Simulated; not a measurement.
Geometry optimisation, RKS PBE0/def2-SVP.

Input file:

```yaml
crystal:
  periodic: [false, false, false]
  atoms:
    - { symbol: B, position_ang: [-0.06804, 1.67325, -0.31984] }
    - { symbol: Si, position_ang: [0.49472, -0.14837, -0.38509] }
    - { symbol: C, position_ang: [1.83539, -0.77646, -1.37684] }
    - { symbol: F, position_ang: [2.558, 0.05837, -2.17867] }
    - { symbol: H, position_ang: [-0.96055, 1.99627, 0.36526] }
    - { symbol: H, position_ang: [0.45653, 2.50776, -0.95717] }
    - { symbol: H, position_ang: [-0.0483, -1.30843, 0.33293] }
    - { symbol: H, position_ang: [2.20931, -1.78704, -1.46502] }
basis:
  gaussian: { orbitals: def2-SVP }
hamiltonian:
  xc: pbe0
relax:
  f_tol: 0.015
  max_steps: 40
```

Command:

```bash
$ dft run input.yaml --threads 1 --pin off --max-ram 2048MiB --backend cpu --events-out ev --progress --plain --runs-dir out
```

Problem. Where does it end, and by what steps?

Solution. The run converged. After 5 steps the energy has fallen by 0.128 eV; H6 moved furthest, 0.14 Å.

| step | energy less start (eV) | largest force component (eV/Å) | accepted |
| --- | --- | --- | --- |
| 0 | 0.0000 | 2.166 | yes |
| 1 | -0.1051 | 0.911 | yes |
| 2 | -0.1007 | 0.537 | no |
| 3 | -0.1243 | 0.381 | yes |
| 4 | -0.1280 | 0.026 | yes |
| 5 | -0.1282 | 0.013 | yes |

```xyz
8
Properties=species:S:1:pos:R:3
B -0.061 1.656 -0.322
Si 0.485 -0.216 -0.362
C 1.829 -0.709 -1.388
F 2.514 0.122 -2.157
H -0.973 2.053 0.359
H 0.553 2.429 -1.016
H -0.076 -1.380 0.375
H 2.206 -1.739 -1.473
```

Whether the end is a true minimum wasn't checked by a vibrational analysis.

Run time: 22 s on 1 thread of Arm Neoverse V1, on a shared host, peak memory 0.25 GiB.
